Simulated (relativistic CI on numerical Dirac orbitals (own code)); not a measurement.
Calculated at this level of theory: Dirac-Coulomb-Breit CI, orbitals from a KLI potential per configuration, a model potential for QED, unscaled Slater integrals (own radial code, finite nucleus).

Configuration list (outside the closed core [Kr] 4d10 4f14 5s2): 5p6.5d10.6s2, 5p6.5d10.6s.6p, 5p6.5d10.6s.5f, 5p6.5d10.6s.6d, 5p6.5d9.6s2.5f, 5p6.5d10.6s.6f, 5p6.5d10.5f.6d, 5p6.5d10.6p.6d, 5p6.5d10.6s.6g, 5p6.5d10.6s.7s, 5p6.5d10.5f.5g, 5p6.5d10.5g.6p, 5p6.5d10.6s.5g, 5p6.5d9.6s2.5g, 5p6.5d9.6s2.6p, 5p6.5d10.6s.7p, 5p5.5d10.6s2.5f, 5p6.5d10.5f.6g, 5p6.5d10.6s.7d, 5p6.5d10.5f2, 5p6.5d9.5f3, 5p6.5d10.6p2, 5p6.5d9.5f.6p2, 5p6.5d10.5f.6p, 5p6.5d9.5f2.6p, 5p6.5d10.6d2, 5p6.5d9.5f.6d2, 5p6.5d10.5g2, 5p6.5d9.5f.5g2, 5p6.5d10.6f2, 5p6.5d9.5f.6f2. Double excitations out of closed p, d and f shells are left out; levels of such configurations are missing from the list, as are those of other unlisted configurations, and high levels can miss mixing partners. Some configurations lack a partner that the ground configuration has and come out too high, among them 5p6.5d9.6s2.5g, 5p6.5d9.6s2.6p, 5p5.5d10.6s2.5f.

At this charge transitions that keep the count of f electrons are usually good to a few per cent. Terms inside the open d or f shell come out 10 to 20 % too wide with unscaled integrals. Levels that differ in their count of f electrons can be misplaced by several ten thousand cm⁻¹, since the correlation energy of f electrons is missing or only estimated; rates across such gaps can be off by orders of magnitude.

Outline of the computed level scheme of Cm XVII. Lowest level of each configuration: 5p6.5d10.6s2 1S_0 at 0.000 eV; 5p6.5d10.6s.6p 3P°_0 at 23.278 eV; 5p6.5d10.6s.5f 3F°_2 at 25.854 eV; 5p6.5d10.5f.6p 3G_3 at 54.968 eV; 5p6.5d10.5f2 3H_4 at 55.337 eV; 5p6.5d10.6p2 3P_0 at 56.484 eV; 5p6.5d10.6s.6d 3D_1 at 91.775 eV; 5p6.5d10.6p.6d 3F°_2 at 117.527 eV; 5p6.5d10.5f.6d 3F°_2 at 118.163 eV.

Some strong electric-dipole decays among the lowest 45 levels: 5p6.5d10.6s.6d 3D_2 → 5p6.5d10.6s.6p 3P°_1 (1.6e+11 s⁻¹); 5p6.5d10.6p2 1D_2 → 5p6.5d10.6s.6p 1P°_1 (1.5e+11 s⁻¹); 5p6.5d10.6p2 1S_0 → 5p6.5d10.6s.6p 1P°_1 (1.2e+11 s⁻¹); 5p6.5d10.6s.6d 3D_1 → 5p6.5d10.6s.6p 3P°_0 (1.0e+11 s⁻¹); 5p6.5d10.5f.6d 3F°_2 → 5p6.5d10.5f2 3F_2 (9.7e+10 s⁻¹); 5p6.5d10.6s.6d 3D_3 → 5p6.5d10.6s.6p 3P°_2 (8.5e+10 s⁻¹); 5p6.5d10.6s.6d 3D_1 → 5p6.5d10.6s.5f 3F°_2 (6.4e+10 s⁻¹); 5p6.5d10.6s.6p 1P°_1 → 5p6.5d10.6s2 1S_0 (6.2e+10 s⁻¹).

LS names give the leading component of a level, which can be under half, so a name can repeat, a term be missing and a line seem to break the LS rules.

Timing: the calculation behind this needed 11 s on one thread of Intel Xeon 6975P-C (Granite Rapids). The host was shared with other jobs.
